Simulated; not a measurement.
The mean radii <r> (bohr) of the occupied orbitals of an atom or ion are listed with their occupations. All-electron calculation, scalar-relativistic Kohn-Sham, exchange-only LDA, spin-polarised, spherical densities, point nucleus. Program: a radial shooting solver on a logarithmic mesh with Libxc functionals.

orbital  occ.      <r>
1s up       1  0.01372

Name the element and its charge. Open shells, if any, are filled with parallel spins first.

Answer. Z = 91, protactinium, charge +90: Pa90+ in 1s1. The 1s radius gives Z: for a bare nucleus <r> = (2 gamma + 1)/(2Z) with gamma = sqrt(1 - (Z/c)^2), 0.01371 bohr for Z = 91, and the self-interaction of the functional makes it slightly larger (0.01372 here). The occupations add up to 1, and the charge is Z minus that.

Time and hardware: the run behind this took 0.03 s of wall time on one thread (processor not recorded).
